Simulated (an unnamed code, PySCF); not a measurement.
Al(H)(F)2(AsH3) (AlAsF2H4), SMILES [AsH3].[F][AlH][F] (of its parts, which are bonded in the computed structure), neutral, multiplicity 1.

Geometry: B3LYP-D3(BJ)/def2-SVP. The structure was generated by enumeration; whether it is a known compound was not checked.

Vertical ionisation energy (IE) and electron affinity (EA) in eV. Rows of orbital energies are one-electron estimates. Where ΔSCF, EOM or ADC give a negative EA the extra electron is unbound and the value depends on the basis.

```json
[
 {"level": "−ε(HOMO), −ε(LUMO), HF/def2-TZVP (PySCF)", "IE": "11.67", "EA": "-2.46"},
 {"level": "−ε(HOMO), −ε(LUMO), PBE/def2-TZVP (PySCF)", "IE": "7.33", "EA": "1.44"},
 {"level": "ΔSCF, PBE0/def2-SVPD (unnamed code), final states of multiplicity 2 and 2", "IE": "___", "EA": "___"},
 {"level": "ΔSCF, PBE/def2-SVPD (unnamed code), final states of multiplicity 2 and 2", "IE": "10.40", "EA": "-0.65"}
]
```

Task: Some entries are withheld; supply them. (An estimate is asked for; the answer gives what the named calculation found.)

Result: 
- ΔSCF, PBE0/def2-SVPD (unnamed code), final states of multiplicity 2 and 2, IE: 10.82
- ΔSCF, PBE0/def2-SVPD (unnamed code), final states of multiplicity 2 and 2, EA: -0.80

Task: What vertical singlet–triplet gap does ΔSCF give with PBE0/def2-SVPD (unnamed code) and with PBE/def2-SVPD (unnamed code)? (The exact figures need the calculation; the answer reports its results.)

Result: 6.20 and 5.85 eV (triplet above singlet where positive).
